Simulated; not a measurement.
One geometry of Ru(C5H4NH2)2 (C10H12N2Ru), several levels of theory.

```yaml
crystal:
  periodic: [false, false, false]
  atoms:
    - {symbol: Ru, position_ang: [-0.000780, 0.000112, 0.000041]}
    - {symbol: C, position_ang: [0.224747, 1.215997, 1.862406]}
    - {symbol: N, position_ang: [0.481943, 2.588890, 1.941690]}
    - {symbol: C, position_ang: [-1.077161, 0.593065, 1.801997]}
    - {symbol: C, position_ang: [-0.891959, -0.842499, 1.791227]}
    - {symbol: C, position_ang: [0.519918, -1.107323, 1.792980]}
    - {symbol: C, position_ang: [1.212638, 0.163636, 1.804876]}
    - {symbol: H, position_ang: [1.379864, 2.814767, 2.373795]}
    - {symbol: H, position_ang: [-0.272863, 3.124352, 2.374804]}
    - {symbol: H, position_ang: [-2.038158, 1.122352, 1.831170]}
    - {symbol: H, position_ang: [-1.691623, -1.593416, 1.793055]}
    - {symbol: H, position_ang: [0.993108, -2.096983, 1.796416]}
    - {symbol: H, position_ang: [2.300037, 0.308790, 1.836750]}
    - {symbol: C, position_ang: [-0.223134, -1.216302, -1.862449]}
    - {symbol: N, position_ang: [-0.477222, -2.589774, -1.941978]}
    - {symbol: C, position_ang: [-1.213588, -0.166363, -1.805159]}
    - {symbol: C, position_ang: [-0.523957, 1.106241, -1.793024]}
    - {symbol: C, position_ang: [0.888576, 0.844946, -1.790846]}
    - {symbol: C, position_ang: [1.077248, -0.590197, -1.801629]}
    - {symbol: H, position_ang: [0.280042, -3.123818, -2.372507]}
    - {symbol: H, position_ang: [-1.373327, -2.817719, -2.376825]}
    - {symbol: H, position_ang: [-2.300620, -0.314150, -1.837279]}
    - {symbol: H, position_ang: [-0.999602, 2.094721, -1.796462]}
    - {symbol: H, position_ang: [1.686366, 1.597857, -1.792368]}
    - {symbol: H, position_ang: [2.039530, -1.117159, -1.830703]}
basis:
  gaussian: {orbitals: def2-TZVP, initial_orbitals: start.molden}
hamiltonian: {xc: lda}
scf: {omitted_lower_state_checks: [starts]}
output: {orbitals: {seedname: orbitals}}
```

The file start.molden holds the orbitals of an earlier run on this structure, at another level or in another basis.

```sh
$ dft run in.yaml --threads 4 --pin off --events-out ev --progress --plain --max-ram 6963MiB
```

It prints (some lines left out):

```
Functional definition: SPW92
2992 factors; their error is unknown
mean field evaluation 1: about -16009.5000 eV, gradient 5.9e1 eV
mean field evaluation 2: about -16010.6317 eV, gradient 1.5e0 eV
mean field evaluation 4: about -16010.5561 eV, gradient 9.4e-1 eV
mean field evaluation 8: about -16010.5574 eV, gradient 1.4e-5 eV
mean field -16010.55736169 eV, -588.3771306965 hartree, gradient 1.4e-5 eV, S^2 0.000000; 0 other end points of the search recorded, 0 dependent functions left out
reference -16010.55742199 eV, -588.3771329125 hartree; 51, 51 occupied and 433, 433 virtual orbitals, 2992 factors
Total energy: -16010.55742199 eV, -588.3771329125 hartree
Checks for a lower state left out: starts
```

It took 8.5 s on 4 threads of Arm Neoverse V2 on a shared host, peak host memory 1.4 GiB.

The first input with `hamiltonian: {xc: pbe, dispersion: d4}` (abridged; 15 s):

```
Functional definition: PBE
mean field -16118.58845559 eV, -592.3472001713 hartree, gradient 1.3e-5 eV, S^2 0.000000
Total energy: -16119.46088117 eV, -592.3792612200 hartree
Checks for a lower state left out: starts
```

The first input with `hamiltonian: {xc: r2scan, dispersion: d4}` (abridged; 27 s):

```
Functional definition: r2SCAN
mean field -16128.28393952 eV, -592.7035026337 hartree, gradient 1.6e-5 eV, S^2 0.000000
Total energy: -16128.52744554 eV, -592.7124513150 hartree
Checks for a lower state left out: starts
```

The first input with `hamiltonian: {xc: {name: r2SCAN0}, dispersion: d4}` (abridged; 41 s):

```
Functional definition: r2SCAN0
mean field -16125.02043698 eV, -592.5835711274 hartree, gradient 1.5e-5 eV, S^2 0.000000
Total energy: -16125.30449286 eV, -592.5940099888 hartree
Checks for a lower state left out: starts
```

First input, but with `gaussian: {orbitals: def2-SVP, initial_orbitals: start.molden}`, `hamiltonian: {xc: pbe0, dispersion: d4}` (abridged; 12 s):

```
Functional definition: PBE0
mean field -16103.38255298 eV, -591.7883935572 hartree, gradient 2.3e-5 eV, S^2 0.000000
Total energy: -16104.13644966 eV, -591.8160987492 hartree
Checks for a lower state left out: starts
```

Geometry: PBE-D4/def2-SVP.

In the def2 sets Ru takes a core potential; there is no spin–orbit coupling.
